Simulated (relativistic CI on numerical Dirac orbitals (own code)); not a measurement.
## One change at a time: Db LIX

Base calculation: Dirac-Coulomb-Breit CI, orbitals from a KLI potential per configuration, model QED (radiative potential, 1s self-energy scaled to tabulated hydrogen-like ionisation energies), unscaled Slater integrals.

Configuration list (outside the closed core [Ar] 3d10): 4s²4p⁶4d¹⁰4f, 4s²4p⁶4d⁹4f², 4s²4p⁵4d¹⁰4f², 4s²4p⁶4d¹⁰5s, 4s²4p⁶4d¹⁰5p, 4s4p⁶4d¹⁰4f², 4s²4p⁶4d⁹4f5s, 4s²4p⁶4d¹⁰5d, 4s²4p⁶4d⁹4f5p, 4s²4p⁶4d¹⁰5f, 4s²4p⁶4d¹⁰5g, 4s²4p⁵4d¹⁰4f5s, 4s²4p⁶4d¹⁰6s, 4s²4p⁶4d⁹4f5f, 4s²4p⁶4d¹⁰6p, 4s²4p⁶4d¹⁰6d, 4s²4p⁶4d¹⁰6f, 4s4p⁶4d¹⁰5s², 4s²4p⁶4d¹⁰7s, 4s²4p⁶4d¹⁰7p, 4s4p⁶4d¹⁰4f5p, 4s4p⁶4d¹⁰5s5d, 4s²4p⁶4d¹⁰8s, 4p⁶4d¹⁰4f³, 4p⁶4d⁹4f⁴, 4p⁵4d¹⁰4f⁴, 4p⁶4d⁹4f³5s. Double excitations out of closed p, d and f shells are left out; levels of such configurations are missing from the list, as are those of other unlisted configurations, and high levels can miss mixing partners. These lack a partner that the ground configuration has and come out too high: 4s²4p⁶4d⁹4f5p, 4s²4p⁵4d¹⁰4f5s, 4s²4p⁶4d⁹4f5f.

Variants: (1) only the first 3 configurations; (2) one mean potential for all configurations. Shifts of the energy above 4s²4p⁶4d¹⁰4f ²F°5/2, in eV, for the lowest level and the first level of each name with at least 55 % of one term (blank where a level changes its place among those of its configuration and J or its character, or is not in the variant):

```json
{"Level": "4s²4p⁶4d¹⁰4f ²F°5/2", "Base": "0.000", "Δ(1)": "0.000", "Δ(2)": "0.000"}
{"Level": "4s²4p⁶4d¹⁰4f ²F°7/2", "Base": "32.774", "Δ(1)": "-0.003", "Δ(2)": "+0.008"}
{"Level": "4s²4p⁶4d⁹4f² ⁴F3/2", "Base": "349.237", "Δ(1)": "+0.055", "Δ(2)": "-0.298"}
{"Level": "4s²4p⁶4d⁹4f² ⁴K15/2", "Base": "383.981", "Δ(1)": "-0.012", "Δ(2)": "-0.301"}
{"Level": "4s²4p⁶4d⁹4f² ²L17/2", "Base": "391.033", "Δ(1)": "-0.003", "Δ(2)": "-0.301"}
{"Level": "4s²4p⁶4d⁹4f² ²D3/2", "Base": "392.534", "Δ(1)": "+0.072", "Δ(2)": "-0.301"}
{"Level": "4s²4p⁶4d⁹4f² ²K15/2", "Base": "404.417", "Δ(1)": "+0.002", "Δ(2)": "-0.301"}
{"Level": "4s²4p⁶4d⁹4f² ²I13/2", "Base": "406.325", "Δ(1)": "+0.094", "Δ(2)": "-0.300"}
{"Level": "4s²4p⁶4d⁹4f² ⁴K17/2", "Base": "416.666", "Δ(1)": "-0.010", "Δ(2)": "-0.305"}
{"Level": "4s²4p⁶4d⁹4f² ²F7/2", "Base": "419.731", "Δ(1)": "+0.018", "Δ(2)": "-0.304"}
```

At this charge energies of transitions that change n are usually good to better than 1 %, and those within a shell (Δn = 0) to a few per cent.

Ionisation energy from the two ground configurations alone: base 3528.62 eV.

LS names give the leading component of a level, which can be under half, so a name can repeat, a term be missing and a line seem to break the LS rules.

Time and hardware: 3 timed runs behind this took 0.32 to 4.3 s of wall time each, on one thread of Intel Xeon Platinum 8223CL (Skylake/Cascade Lake). The hosts were shared, so the times are rough.
